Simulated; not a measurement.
Relaxation of H4OSi3 (drawn as O[Si]([SiH])=[SiH2]; pre-relaxed with PBE0/def2-TZVP). Method: frozen-core MP2/def2-TZVP, restricted as run.

Input:
```yaml
crystal:
  periodic: [false, false, false]
  atoms:
    - { symbol: Si, position_ang: [-0.261907, 0.510905, 1.880206] }
    - { symbol: O, position_ang: [-1.614341, -1.124222, -1.170523] }
    - { symbol: Si, position_ang: [1.449234, 0.43696, 0.055936] }
    - { symbol: Si, position_ang: [-0.54393, -0.513027, -0.094919] }
    - { symbol: H, position_ang: [-1.081267, 0.991237, 0.483858] }
    - { symbol: H, position_ang: [-2.455469, -1.434506, -0.822303] }
    - { symbol: H, position_ang: [1.951911, 1.653784, -0.636121] }
    - { symbol: H, position_ang: [2.555669, -0.521031, 0.303867] }
basis:
  gaussian: { orbitals: def2-TZVP }
correlation:
  method: mp2
scf:
  omitted_lower_state_checks: [cluster_reference, increment]
magnetization:
  spin_polarized: false
relax:
  f_tol: 0.004
  max_steps: 150
  escape_saddle: false
```

Output:

```
[...]
16 core orbitals not correlated
reference -25687.28854987 eV, -943.9904427383 hartree; 11, 11 occupied and 139, 139 virtual orbitals, 1167 factors
densities: 0.60 GiB planned
second order -15.65611026 eV of doubles, -0.00000000 eV of singles
the calculation of the forces begins
relax step   1: F+E_penalty+E_count = -25702.94466014 eV  Δ(F+E_penalty+E_count) = +0.000e0 eV  max|allowed force component| = 2.229e-1 eV/Å  Δτ_max = 0.0000 Å  (65 SCF iters, accepted)
these checks for a lower state are left out or cut short: starts, cluster_reference, orbital_swaps, neighbouring_geometries, increment
integrals: 0.20 GiB planned
1167 factors; integrals over basis functions are off by at most 3.6e-4 eV
mean field: 0.63 GiB planned
mean field -25687.27957110 eV, -943.9901127744 hartree, gradient 2.7e-6 eV, S^2 0.000000; 0 other end points of the search recorded, 0 dependent functions left out
16 core orbitals not correlated
reference -25687.27957110 eV, -943.9901127744 hartree; 11, 11 occupied and 139, 139 virtual orbitals, 1167 factors
densities: 0.60 GiB planned
second order -15.66981935 eV of doubles, -0.00000000 eV of singles
the calculation of the forces begins
relax step   2: F+E_penalty+E_count = -25702.94939045 eV  Δ(F+E_penalty+E_count) = -4.730e-3 eV  max|allowed force component| = 1.088e-1 eV/Å  Δτ_max = 0.0154 Å  (66 SCF iters, accepted)
these checks for a lower state are left out or cut short: starts, cluster_reference, orbital_swaps, neighbouring_geometries, increment
integrals: 0.20 GiB planned
1167 factors; integrals over basis functions are off by at most 3.6e-4 eV
mean field: 0.63 GiB planned
mean field evaluation 32: about -25686.6877 eV, gradient 2.5e0 eV
mean field -25687.27793879 eV, -943.9900527882 hartree, gradient 2.7e-6 eV, S^2 0.000000; 0 other end points of the search recorded, 0 dependent functions left out
16 core orbitals not correlated
reference -25687.27793879 eV, -943.9900527882 hartree; 11, 11 occupied and 139, 139 virtual orbitals, 1167 factors
densities: 0.60 GiB planned
second order -15.67190527 eV of doubles, -0.00000000 eV of singles
the calculation of the forces begins
relax step   3: F+E_penalty+E_count = -25702.94984406 eV  Δ(F+E_penalty+E_count) = -4.536e-4 eV  max|allowed force component| = 5.981e-2 eV/Å  Δτ_max = 0.0067 Å  (68 SCF iters, accepted)
these checks for a lower state are left out or cut short: starts, cluster_reference, orbital_swaps, neighbouring_geometries, increment
integrals: 0.20 GiB planned
1167 factors; integrals over basis functions are off by at most 3.6e-4 eV
mean field: 0.63 GiB planned
mean field -25687.27668539 eV, -943.9900067264 hartree, gradient 2.7e-6 eV, S^2 0.000000; 0 other end points of the search recorded, 0 dependent functions left out
16 core orbitals not correlated
reference -25687.27668539 eV, -943.9900067264 hartree; 11, 11 occupied and 139, 139 virtual orbitals, 1167 factors
densities: 0.60 GiB planned
second order -15.67327449 eV of doubles, -0.00000000 eV of singles
the calculation of the forces begins
relax step   4: F+E_penalty+E_count = -25702.94995987 eV  Δ(F+E_penalty+E_count) = -1.158e-4 eV  max|allowed force component| = 2.862e-2 eV/Å  Δτ_max = 0.0027 Å  (67 SCF iters, accepted)
these checks for a lower state are left out or cut short: starts, cluster_reference, orbital_swaps, neighbouring_geometries, increment
integrals: 0.20 GiB planned
1167 factors; integrals over basis functions are off by at most 3.6e-4 eV
mean field: 0.63 GiB planned
mean field evaluation 64: about -25687.2754 eV, gradient 1.6e-3 eV
mean field -25687.27538511 eV, -943.9899589422 hartree, gradient 2.7e-6 eV, S^2 0.000000; 0 other end points of the search recorded, 0 dependent functions left out
16 core orbitals not correlated
reference -25687.27538511 eV, -943.9899589422 hartree; 11, 11 occupied and 139, 139 virtual orbitals, 1167 factors
densities: 0.60 GiB planned
second order -15.67465104 eV of doubles, -0.00000000 eV of singles
the calculation of the forces begins
relax step   5: F+E_penalty+E_count = -25702.95003615 eV  Δ(F+E_penalty+E_count) = -7.627e-5 eV  max|allowed force component| = 9.416e-3 eV/Å  Δτ_max = 0.0032 Å  (67 SCF iters, accepted)
these checks for a lower state are left out or cut short: starts, cluster_reference, orbital_swaps, neighbouring_geometries, increment
integrals: 0.20 GiB planned
1167 factors; integrals over basis functions are off by at most 3.6e-4 eV
mean field: 0.63 GiB planned
mean field -25687.27474334 eV, -943.9899353574 hartree, gradient 2.7e-6 eV, S^2 0.000000; 0 other end points of the search recorded, 0 dependent functions left out
16 core orbitals not correlated
reference -25687.27474334 eV, -943.9899353574 hartree; 11, 11 occupied and 139, 139 virtual orbitals, 1167 factors
densities: 0.60 GiB planned
second order -15.67533272 eV of doubles, -0.00000000 eV of singles
the calculation of the forces begins
relax step   6: F+E_penalty+E_count = -25702.95007606 eV  Δ(F+E_penalty+E_count) = -3.991e-5 eV  max|allowed force component| = 7.657e-3 eV/Å  Δτ_max = 0.0041 Å  (67 SCF iters, accepted)
these checks for a lower state are left out or cut short: starts, cluster_reference, orbital_swaps, neighbouring_geometries, increment
integrals: 0.20 GiB planned
1167 factors; integrals over basis functions are off by at most 3.6e-4 eV
mean field: 0.63 GiB planned
mean field -25687.27481864 eV, -943.9899381247 hartree, gradient 2.7e-6 eV, S^2 0.000000; 0 other end points of the search recorded, 0 dependent functions left out
16 core orbitals not correlated
reference -25687.27481864 eV, -943.9899381247 hartree; 11, 11 occupied and 139, 139 virtual orbitals, 1167 factors
densities: 0.60 GiB planned
second order -15.67526399 eV of doubles, -0.00000000 eV of singles
the calculation of the forces begins
mean field evaluation 96: about -25687.2748 eV, gradient 2.7e-6 eV
relax step   7: F+E_penalty+E_count = -25702.95008263 eV  Δ(F+E_penalty+E_count) = -6.574e-6 eV  max|allowed force component| = 3.983e-3 eV/Å  Δτ_max = 0.0027 Å  (67 SCF iters, accepted)
these checks for a lower state are left out or cut short: cluster_reference, increment
integrals: 0.20 GiB planned
1167 factors; integrals over basis functions are off by at most 3.6e-4 eV
mean field: 0.63 GiB planned
mean field -25687.27481864 eV, -943.9899381247 hartree, gradient 2.7e-6 eV, S^2 0.000000; 1 other end points of the search recorded, 0 dependent functions left out
16 core orbitals not correlated
reference -25687.27481864 eV, -943.9899381247 hartree; 11, 11 occupied and 139, 139 virtual orbitals, 1167 factors
densities: 0.60 GiB planned
second order -15.67526399 eV of doubles, -0.00000000 eV of singles
the calculation of the forces begins
Total energy: -25702.95008263 eV, -944.5659934513 hartree
Atom 0 at    -0.263337     0.514250     1.875731 Å, force     0.000973     0.000822    -0.001271 eV/Å
Atom 1 at    -1.623898    -1.126563    -1.178396 Å, force     0.000918    -0.000115     0.000823 eV/Å
Atom 2 at     1.454527     0.438017     0.044193 Å, force    -0.003983    -0.003157     0.000496 eV/Å
Atom 3 at    -0.543290    -0.505906    -0.110411 Å, force     0.003772     0.002993    -0.001583 eV/Å
Atom 4 at    -1.078123     0.978345     0.484671 Å, force    -0.001197     0.000185     0.001333 eV/Å
Atom 5 at    -2.459335    -1.438616    -0.804138 Å, force    -0.001126    -0.000872    -0.000255 eV/Å
Atom 6 at     1.963332     1.656645    -0.621852 Å, force    -0.000036     0.000352     0.000387 eV/Å
Atom 7 at     2.550024    -0.516072     0.310204 Å, force     0.000678    -0.000209     0.000070 eV/Å
Dipole moment:    -0.263994    -0.209536    -0.082578 e Å
Checks for a lower state left out: cluster_reference, increment
```

Vibrations at the relaxed geometry, end of the output:

```
Total energy: -25702.95008266 eV, -944.5659934525 hartree
Atom 0 at    -0.263337     0.514250     1.875731 Å, force     0.000973     0.000822    -0.001271 eV/Å
Atom 1 at    -1.623898    -1.126563    -1.178396 Å, force     0.000919    -0.000114     0.000823 eV/Å
Atom 2 at     1.454527     0.438017     0.044193 Å, force    -0.003982    -0.003156     0.000495 eV/Å
Atom 3 at    -0.543290    -0.505906    -0.110411 Å, force     0.003772     0.002993    -0.001583 eV/Å
Atom 4 at    -1.078123     0.978345     0.484671 Å, force    -0.001197     0.000185     0.001333 eV/Å
Atom 5 at    -2.459335    -1.438616    -0.804138 Å, force    -0.001127    -0.000872    -0.000255 eV/Å
Atom 6 at     1.963332     1.656645    -0.621852 Å, force    -0.000036     0.000350     0.000388 eV/Å
Atom 7 at     2.550024    -0.516072     0.310204 Å, force     0.000678    -0.000209     0.000070 eV/Å
Dipole moment:    -0.263994    -0.209536    -0.082578 e Å
Vibrations: 169.18 195.66 287.70 340.33 391.94 463.34 500.68 519.38 578.97 688.86 811.91 946.16 971.38 1172.63 1593.21 2274.79 2300.55 3812.67 cm⁻¹, zero-point energy 1.117056 eV
Checks for a lower state left out: cluster_reference, increment
```

Outcome: it keeps the bonding that the shown geometry already has, which is not the intended one; minimum. Another start of this set ends 22.0 kcal/mol lower at this level (bonds 4 H–Si, 2 O–Si, 2 Si–Si; C1). Bonds are judged by distance (1.2 times the sum of covalent radii, 1.32 for bridging hydrogen, 1.5 where pieces are held stiffly; atoms across a flat four-ring of two O, N, S or halogen bridges, and doubly bridged s-block atoms, are not joined).
